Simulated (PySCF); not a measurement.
Species: C₅H₁₂O₂Si.
Cartesian coordinates in Å at the PBE0-D3(BJ)/def2-SVP level; atoms count from 1:
```
atom  x, y, z in Å
C1    -2.2419   -0.1222    1.2134
C2    -2.0363   -0.0369   -0.2967
Si3   -0.2468    0.0595   -0.7816
O4     0.5660   -1.2795   -0.2030
C5     1.9318   -1.1845    0.1336
C6     2.2266    0.0370    0.9943
C7     1.8300    1.3392    0.3107
O8     0.4609    1.3675   -0.0238
H9    -1.8184    0.7599    1.7175
H10   -1.7394   -1.0092    1.6292
H11   -3.3084   -0.1839    1.4792
H12   -2.4764   -0.9093   -0.8113
H13   -2.5440    0.8479   -0.7199
H14   -0.0541    0.1655   -2.2615
H15    2.2112   -2.1058    0.6699
H16    2.5520   -1.1489   -0.7857
H17    1.6777   -0.0524    1.9472
H18    3.3022    0.0636    1.2362
H19    2.4497    1.4849   -0.5978
H20    2.0326    2.1955    0.9742
```

Level: PBE0/pcSseg-1 and B3LYP/def2-SVPD in PySCF, non-relativistic, on one gas-phase PBE0-D3(BJ)/def2-SVP geometry that isn't relaxed in the solvent. The solvent is an IEF-PCM continuum (Bondi radii, 1.10 Å for H, scaled by 1.2). Only the electrostatic response of the medium enters.

Gas phase at PBE0/pcSseg-1: HOMO -7.71 eV, LUMO 1.27 eV, dipole 1.28 D.

Task: What does the continuum do to the energy, the frontier levels and the dipole at PBE0/pcSseg-1 in chloroform and acetonitrile?

Result: 
```
     solvent      ε  E(solvent) − E(gas) (kcal/mol)  polarisation term (kcal/mol)  distortion of the solute (kcal/mol)  HOMO (eV)  LUMO (eV)  dipole (D)
  chloroform  4.711                           -2.99                         -3.25                                 0.26      -7.71       1.37        1.56
acetonitrile  35.69                           -4.19                         -4.72                                 0.53      -7.73       1.38        1.68
```

Polarisation term: ½ Σ q·V over the induced surface charges. Distortion: the rise of the solute's own energy as its density leaves the gas-phase optimum. From chloroform to acetonitrile the lowering changes by a factor 1.40, Onsager's factor (ε − 1)/(2ε + 1) by 1.35 and ε itself by 7.6.

Task: Which radius a makes the point-dipole formula ΔE = −[(ε − 1)/(2ε + 1)]·μ²/a³ give the value in acetonitrile, with the gas-phase dipole?

Result: μ = 0.505 au and |ΔE| = 0.00668 Eh give a = 1.39 Å; the farthest nucleus lies 3.75 Å from the centroid of the nuclei, so such a sphere wouldn't even hold the nuclei. The formula assumes a rigid point dipole at the centre of a sphere.

Task: Give the dipole vector in the frame of the coordinates (D, pointing from negative to positive charge), gas and acetonitrile.

Result: Gas (1.20, 0.02, 0.45), solvent (1.61, 0.04, 0.46). Its length changes by +31 % and its direction by 5°.

Task: Which Mulliken charges (PBE0/pcSseg-1) respond most in acetonitrile (means over atoms taken as equivalent)?

Result: 
```tsv
atoms	environment	gas (e)	solvent (e)	change
O4/O8	silyl ether oxygen	-0.652	-0.675	-0.023
H18	methylene hydrogen	+0.125	+0.143	+0.018
H16/H19	methylene hydrogen	+0.099	+0.114	+0.015
C5/C7	sp3 carbon bound to oxygen	+0.080	+0.067	-0.013
H12/H13	methylene hydrogen	+0.149	+0.159	+0.010
H15/H20	methylene hydrogen	+0.123	+0.132	+0.009
```

Gas phase at B3LYP/def2-SVPD: HOMO -7.52 eV, LUMO 0.32 eV, dipole 1.14 D.

Task: What does the continuum do to the energy, the frontier levels and the dipole at B3LYP/def2-SVPD in acetonitrile?

Result: 
```json
{"solvent": "acetonitrile", "ε": "35.69", "E(solvent) − E(gas) (kcal/mol)": "-3.78", "polarisation term (kcal/mol)": "-4.36", "distortion of the solute (kcal/mol)": "0.58", "HOMO (eV)": "-7.51", "LUMO (eV)": "0.43", "dipole (D)": "1.55"}
```

The atom shares or the degeneracy of the LUMO differ from the gas phase in acetonitrile, so that column needn't follow one orbital.

Task: How does the static polarisability (B3LYP/def2-SVPD, frozen core, with the continuum's full static response) change?

Result: 
| medium | isotropic (au) | principal values (au) | ⟨r²⟩ of the electrons (bohr²) |
| --- | --- | --- | --- |
| gas | 90.0 | 81.6, 86.7, 101.6 | 1208.7 |
| acetonitrile | 119.8 | 111.5, 119.5, 128.4 | 1207.3 |

The isotropic value in acetonitrile is 1.33 times the gas-phase one; no cavity-field correction is applied. ⟨r²⟩ is taken about the centre of nuclear charge.

Wall-clock times with 20 atoms in the input: PBE0/pcSseg-1 NMR shielding (3 runs), 43 to 50 s each; TDDFT B3LYP/def2-SVPD (2 runs), 73 s to 7.5 min each. They ran on one thread of AMD EPYC 7R43. Each time covers all that its run computed. The hosts were shared with other jobs.
